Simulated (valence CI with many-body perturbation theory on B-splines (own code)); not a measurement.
Results of a calculation; reference values are marked as such.
## U10+: input, log and results

Method: valence CI with perturbative core correlation (CI+MBPT): four valence electrons over a frozen Dirac-Fock core [Xe] 4f14 5d10, radial functions for each j: 8 s, 8 p, 9 d, 9 f, 6 g, 3 h, 2 i, with the one-electron correlation potential Σ1 (screened to all orders), the two-electron term Σ2, the three-electron term Σ3, Breit, model QED; selected single and double excitations, second order for the rest, scaled by the run's own slope (own B-spline code, finite nucleus).

Command, and the settings that its task file holds:

```sh
python run_cv.py task.json out
```

```
atom U  Z=92  mass_number=238  rms_radius_fm=5.8571
core [Xe] 4f14 5d10
valence 6s2 6p2
avg = 1
basis = L
breit = 1
cap = 40000
capref = 1200
cscale = 1
de = 0.0
dress = 0
eps = 2e-08
extrap = 1
h = 0.27
hh = 1
l2 = 3
lcore = 6
maxit = 60
n2 = 5
natural = 1
nlev = 60
nno = [5, 5, 6, 7, 5, 3, 2]
nroot = 26
nsp = [3, 3, 3, 2, 1, 0, 0]
pt2 = 1
qed = 1
rpa = 1
s1 = 1
s2 = 1
s3 = 1
screen = 1
tol = 2e-05
whole = 1
```

It took 7.8 min on 1 thread of Intel(R) Xeon(R) Processor @ 2.30GHz (shared host).

Log. The first blocks belong to the next ion, which gives the ionisation energy. Fields: 2J, parity (1 odd), roots, reference size, generating configurations, candidates as configurations/state functions, variational space P, stored matrix elements, Davidson steps; e2 is the range of second-order energies in hartree. The first line gives the box (bohr), its intervals, the orbitals and the steps of their self-consistent field. Window is the range of levels sought, series limit the energy at which the first omitted orbital would enter, core excitation an estimate of the first excitation out of the core, left out the lowest levels not solved, and shifts from estimates the range by which levels moved from their first estimate, all in cm⁻¹.

```
rmax 12.3 intervals 62 orbitals 82 references ['6s2 6p2', '5f 6s2 6p', '5f2 6s2', '6s 6p3', '6s2 6p 6d'] scf 6 t 2.8
2J=1 par=1 roots 2 ref 25 generators 9 cand 7900/12026 P 1799/2602 nnz 1.1e+06 it 6
2J=1 par=1 roots 2 ref 25 generators 28 cand 15091/23587 P 2910/4242 nnz 2.2e+06 it 5
   second order: generators 53 cand 18590/29411 e2 -0.00004 -0.00001
reference levels 880, estimated 265, window 419400 1/cm; series limit 863328, core excitation 712329
2J=0 par=0 roots 5 ref 36 generators 21 cand 33553/60083 P 5040/8000 nnz 4.1e+06 it 5
2J=0 par=0 roots 5 ref 36 generators 55 cand 71344/167183 P 8959/15090 nnz 1.1e+07 it 9
   second order: generators 127 cand 147633/365114 e2 -0.00015 -0.00003
2J=2 par=0 roots 4 ref 75 generators 16 cand 31412/159234 P 2529/7997 nnz 5.6e+06 it 5
2J=2 par=0 roots 4 ref 75 generators 53 cand 76968/468311 P 7757/28799 nnz 5.4e+07 it 7
   second order: generators 116 cand 136515/895560 e2 -0.00026 -0.00007
2J=4 par=0 roots 9 ref 114 generators 34 cand 41644/328522 P 2443/7998 nnz 6e+06 it 7
2J=4 par=0 roots 9 ref 114 generators 91 cand 98395/890178 P 8440/39998 nnz 1e+08 it 8
   second order: generators 201 cand 178721/1739764 e2 -0.00050 -0.00015
2J=6 par=0 roots 6 ref 106 generators 24 cand 38049/347298 P 2099/7988 nnz 6.6e+06 it 7
2J=6 par=0 roots 6 ref 106 generators 70 cand 88748/910176 P 7423/40000 nnz 1.1e+08 it 8
   second order: generators 144 cand 149050/1673515 e2 -0.00045 -0.00019
2J=8 par=0 roots 7 ref 98 generators 32 cand 44911/469222 P 2095/8000 nnz 6.6e+06 it 7
2J=8 par=0 roots 7 ref 98 generators 81 cand 85913/1057567 P 7380/39999 nnz 1.1e+08 it 9
   second order: generators 166 cand 146943/1907387 e2 -0.00125 -0.00030
2J=10 par=0 roots 2 ref 63 generators 8 cand 26190/236521 P 1591/7998 nnz 9e+06 it 5
2J=10 par=0 roots 2 ref 63 generators 29 cand 59674/692675 P 4806/29321 nnz 9.1e+07 it 6
   second order: generators 59 cand 95046/1140686 e2 -0.00026 -0.00019
2J=4 par=1 roots 12 ref 63 generators 29 cand 38980/306568 P 2184/8000 nnz 6.5e+06 it 8
2J=4 par=1 roots 12 ref 63 generators 73 cand 84731/648153 P 8455/40000 nnz 9.8e+07 it 10
   second order: generators 144 cand 142497/1168510 e2 -0.00068 -0.00013
2J=2 par=1 roots 8 ref 45 generators 28 cand 40152/212966 P 2835/7996 nnz 5.9e+06 it 9
2J=2 par=1 roots 8 ref 45 generators 68 cand 82636/454960 P 10738/39997 nnz 8.6e+07 it 10
   second order: generators 138 cand 133955/825937 e2 -0.00033 -0.00007
2J=6 par=1 roots 10 ref 64 generators 27 cand 42493/383958 P 2069/7998 nnz 6.6e+06 it 11
...
2J=0 par=1 roots 3 ref 15 generators 36 cand 57222/127391 P 9782/17439 nnz 1.6e+07 it 5
   second order: generators 79 cand 111495/274059 e2 -0.00012 -0.00006
2J=10 par=1 roots 4 ref 42 generators 16 cand 35023/324214 P 1894/7996 nnz 7e+06 it 9
2J=10 par=1 roots 4 ref 42 generators 32 cand 54066/524448 P 7113/39399 nnz 1.1e+08 it 11
   second order: generators 81 cand 102306/1133126 e2 -0.00048 -0.00016
2J=12 par=1 roots 2 ref 25 generators 8 cand 21010/180978 P 1928/7996 nnz 6.7e+06 it 5
2J=12 par=1 roots 2 ref 25 generators 26 cand 48977/512148 P 6454/36980 nnz 1.1e+08 it 6
   second order: generators 62 cand 90610/1028011 e2 -0.00029 -0.00024
left out: unestimated 600694, estimated 441994, shifts from estimates 0 to 164
operators 9.2
```

The Davidson iterations converged.

No measured levels were compared; by estimate levels hold to about 250 cm⁻¹ or 0.2 % of their energy and the worst to 1 %, as in measured heavy ions of charge 2 to 7; those with d or f electrons hold less well. Core correlation moves these levels by up to 20000 cm⁻¹, and in measured spectra 5 to 20 % of such shifts remained as error; rates that hang on mixing are uncertain with them.

| Quantity | Value |
| --- | --- |
| Valence energy | -28.50809 hartree |
| Ionisation energy | 158.66 eV (NIST: 158 ± 2.4 eV (theoretical)) |
| Reference configurations for the orbitals | 6s2 6p2, 5f 6s2 6p, 5f2 6s2, 6s 6p3, 6s2 6p 6d |
| Radial orbitals | 82 |
| Box radius | 12.27 bohr |
| Largest variational space | 40000 |
| Lowest levels | (6s^2 6p1/2^2) J=0 0.000, (6s^2 6p1/2 6p3/2) J=1 12.316, (6s^2 6p1/2 6p3/2) J=2 13.130, (5f5/2 6s^2 6p1/2) J=3 17.700, (5f5/2 6s^2 6p1/2) J=2 18.918, (5f7/2 6s^2 6p1/2) J=3 19.275, (5f7/2 6s^2 6p1/2) J=4 19.603, (6s^2 6p3/2^2) J=2 26.404, (6s^2 6p3/2^2) J=0 28.657, (5f5/2 6s^2 6p3/2) J=3 30.872, (5f5/2 6s^2 6p3/2) J=4 31.613, (5f5/2 6s^2 6p3/2) J=2 31.824, (5f5/2 6s^2 6p3/2) J=1 32.416, (5f7/2 6s^2 6p3/2) J=5 32.447 eV |

Levels are named by their leading jj configuration (3d3/2^4 stands for four electrons in 3d with j = 3/2), which in mixed levels can hold well under half, so a name can repeat and another be missing.
